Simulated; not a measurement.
Geometry optimisation, DFT PBE, scalar-relativistic, plane waves, PAW.

Input:

```yaml
crystal:
  lattice:
    - [8.598418, 0.0, 0.0]
    - [6.448814, 11.169673, 0.0]
    - [0.0, 0.0, 21.530869]
  atoms:
    - { symbol: Sr, position: [0.0, 0.0, 0.0464449] }
    - { symbol: Sr, position: [0.5, 0.0, 0.0464449] }
    - { symbol: Sr, position: [0.0, 0.3333333, 0.0464449] }
    - { symbol: Sr, position: [0.5, 0.3333333, 0.0464449] }
    - { symbol: Sr, position: [0.0, 0.6666667, 0.0464449] }
    - { symbol: Sr, position: [0.5, 0.6666667, 0.0464449] }
    - { symbol: Sr, position: [0.1666667, 0.1111111, 0.2094801] }
    - { symbol: Sr, position: [0.6666667, 0.1111111, 0.2094801] }
    - { symbol: Sr, position: [0.1666667, 0.4444444, 0.2094801] }
    - { symbol: Sr, position: [0.6666667, 0.4444444, 0.2094801] }
    - { symbol: Sr, position: [0.1666667, 0.7777778, 0.2094801] }
    - { symbol: Sr, position: [0.6666667, 0.7777778, 0.2094801] }
    - { symbol: Sr, position: [-0.1666667, 0.2222222, 0.3725154] }
    - { symbol: Sr, position: [0.3333333, 0.2222222, 0.3725154] }
    - { symbol: Sr, position: [-0.1666667, 0.5555556, 0.3725154] }
    - { symbol: Sr, position: [0.3333333, 0.5555556, 0.3725154] }
    - { symbol: Sr, position: [-0.1666667, 0.8888889, 0.3725154] }
    - { symbol: Sr, position: [0.3333333, 0.8888889, 0.3725154] }
    - { symbol: Sr, position: [0.0, 0.0, 0.5355506] }
    - { symbol: Sr, position: [0.5, 0.0, 0.5355506] }
    - { symbol: Sr, position: [0.0, 0.3333333, 0.5355506] }
    - { symbol: Sr, position: [0.5, 0.3333333, 0.5355506] }
    - { symbol: Sr, position: [0.0, 0.6666667, 0.5355506] }
    - { symbol: Sr, position: [0.5, 0.6666667, 0.5355506] }
    - { symbol: Ag, position: [0.328401, 0.5564399, 0.650734] }
basis:
  ecutwfc: 420.0
kpoints:
  mp_grid: { grid: [2, 1, 1] }
hamiltonian:
  xc: pbe
scf:
  occupations: { method: fermi_dirac, width: 0.05 }
  lower_state_search: "off"
relax:
  f_tol: 0.08
  max_steps: 25
  adjacent_minimum: "off"
  constraints: [{ sites: [0, 1, 2, 3, 4, 5] }]
```

Run as:

```bash
$ dft run input.yaml --threads 4 --pin off --max-ram 10240MiB --backend cpu --events-out ev --progress --plain --runs-dir out
```

Question: Where does it end, and by what steps?

Answer: The forces met the threshold. The force dipped under the threshold on the way, but the program's further checks kept it going. Limits of this set-up: coarse k mesh, slab without dipole correction. After 4 steps the energy has fallen by 0.205 eV; Ag25 moved furthest, 0.59 Å.

| step | energy less start (eV) | largest force component (eV/Å) | accepted |
| --- | --- | --- | --- |
| 0 | 0.0000 | 0.532 | yes |
| 1 | -0.1052 | 0.414 | yes |
| 2 | -0.1795 | 0.074 | yes |
| 3 | -0.1795 | 0.074 | yes |
| 4 | -0.2054 | 0.037 | yes |

```xyz
25
Lattice="8.5984 0.0000 0.0000 6.4488 11.1697 0.0000 0.0000 0.0000 21.5309" Properties=species:S:1:pos:R:3
Sr 0.000 0.000 1.000
Sr 4.299 0.000 1.000
Sr 2.150 3.723 1.000
Sr 6.449 3.723 1.000
Sr 4.299 7.446 1.000
Sr 8.598 7.446 1.000
Sr 2.157 1.212 4.416
Sr 6.456 1.224 4.429
Sr 4.304 4.935 4.391
Sr 8.606 4.934 4.390
Sr 6.451 8.661 4.385
Sr 10.757 8.648 4.425
Sr -0.001 2.477 7.930
Sr 4.305 2.481 7.916
Sr 2.148 6.186 7.906
Sr 6.445 6.191 7.797
Sr 4.310 9.904 7.890
Sr 8.588 9.911 7.904
Sr 0.013 -0.052 11.309
Sr 4.311 -0.050 11.260
Sr 2.166 3.666 11.332
Sr 6.454 3.741 11.339
Sr 4.335 7.376 11.276
Sr 8.572 7.373 11.322
Ag 6.424 6.204 13.426
```

Whether the end is a true minimum wasn't checked by a vibrational analysis.

The run took 20 s on 4 threads of AMD EPYC 9R45 96-Core Processor (Zen 5), with other jobs on the host, peak memory 3.2 GiB.
